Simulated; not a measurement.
Ac I, 89 electrons, occupied as [Rn] 6d1 7s2.

All-electron calculation, scalar-relativistic Kohn-Sham, r2SCAN, spin-polarised, spherical densities, finite nucleus; open shells are filled with parallel spins first (spin-orbit coupling, left out, can overturn this in heavy ions); meta-GGA in the generalised Kohn-Sham scheme; Fermi nuclear charge, rms radius 5.6697 fm. Program: a radial shooting solver on a logarithmic mesh with Libxc functionals.

Energy parts (eV):
total: -699184.10
kinetic: 810814.43
electron-nucleus: -1760032.32
Hartree: 262147.93
exchange-correlation: -12114.14

Orbitals (lengths in bohr, moments of r in powers of bohr; <r^-3> diverges for s and p1/2; r(max) is where P^2 peaks):
orbital,occ.,eigenvalue (eV),<r^-3>,r(max)
1s up,1,-107113.8,-,0.008616
1s down,1,-107113.8,-,0.008616
2s up,1,-19809.90,-,0.05078
2s down,1,-19809.88,-,0.05078
2p up,3,-16641.17,41320,0.04302
2p down,3,-16641.16,41320,0.04302
3s up,1,-4954.256,-,0.1434
3s down,1,-4954.254,-,0.1434
3p up,3,-4063.400,9917,0.1454
3p down,3,-4063.396,9917,0.1454
3d up,5,-3247.070,1131,0.1188
3d down,5,-3247.061,1131,0.1188
4s up,1,-1239.450,-,0.3203
4s down,1,-1239.440,-,0.3203
4p up,3,-946.9412,2555,0.3406
4p down,3,-946.9342,2555,0.3406
4d up,5,-636.8734,263.8,0.3444
4d down,5,-636.8639,263.8,0.3444
4f up,7,-303.8626,57.58,0.3027
4f down,7,-303.8507,57.58,0.3027
5s up,1,-266.9343,-,0.6751
5s down,1,-266.8898,-,0.6751
5p up,3,-178.8199,566.3,0.7485
5p down,3,-178.7789,566.2,0.7485
5d up,5,-81.8270,46.48,0.8559
5d down,5,-81.7977,46.46,0.8559
6s up,1,-41.6515,-,1.470
6s down,1,-41.5560,-,1.468
6p up,3,-20.9914,87.10,1.754
6p down,3,-20.6330,89.36,1.746
6d up,1,-2.4327,2.989,2.643
6d down,0,-1.7637,2.915,2.627
7s up,1,-4.2135,-,3.766
7s down,1,-3.7590,-,3.879
7p up,0,-1.1415,7.523,5.106
7p down,0,-0.8900,7.194,5.241

The highest occupied level is 6d up at -2.433 eV. The spin density at the nucleus is 5.66 e/bohr^3 (1s 0.12, 2s -0.36, 3s 0.01, 4s 0.45, 5s -0.29, 6s -9.34, 7s 15.06). Spin moment in Bohr magnetons: 1. The electron density at the nucleus is 5.308e+06 e/bohr^3 (large components only).

Time and hardware: the calculation behind this took 0.42 s on one thread (processor not recorded).
